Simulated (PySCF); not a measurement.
Series: icosahedral heteroboranes. Gas-phase values, no solvent. Each species was relaxed from one start; no search for lower structures was made at this level. In the def2 sets, heavy atoms carry core potentials.

Level of theory: B3LYP-D3(BJ)/def2-SVPD // PBE0-D3(BJ)/def2-SVP run with PySCF. B3LYP has the VWN-RPA correlation part, as in Gaussian. Delta-SCF ions had no search for a lower state. 

```json
[
 {"species": "NB11H12", "vertical ionisation energy (Delta-SCF) (eV)": "–", "vertical electron affinity (Delta-SCF) (eV)": "–", "HOMO (eV)": "-8.87"},
 {"species": "SeB11H11", "vertical ionisation energy (Delta-SCF) (eV)": "(withheld)", "vertical electron affinity (Delta-SCF) (eV)": "(withheld)", "HOMO (eV)": "-8.88"},
 {"species": "TeB11H11", "vertical ionisation energy (Delta-SCF) (eV)": "(withheld)", "vertical electron affinity (Delta-SCF) (eV)": "1.02", "HOMO (eV)": "-8.67"},
 {"species": "para-Si2B10H12", "vertical ionisation energy (Delta-SCF) (eV)": "10.17", "vertical electron affinity (Delta-SCF) (eV)": "-0.56", "HOMO (eV)": "-8.47"},
 {"species": "ortho-As2B10H10", "vertical ionisation energy (Delta-SCF) (eV)": "10.10", "vertical electron affinity (Delta-SCF) (eV)": "(withheld)", "HOMO (eV)": "-8.36"},
 {"species": "ortho-P2B10H10", "vertical ionisation energy (Delta-SCF) (eV)": "10.20", "vertical electron affinity (Delta-SCF) (eV)": "0.44", "HOMO (eV)": "-8.43"}
]
```

Fill in the missing entries.


- SeB11H11, vertical ionisation energy (Delta-SCF) (eV): 10.61
- SeB11H11, vertical electron affinity (Delta-SCF) (eV): 0.46
- TeB11H11, vertical ionisation energy (Delta-SCF) (eV): 10.36
- ortho-As2B10H10, vertical electron affinity (Delta-SCF) (eV): 0.53
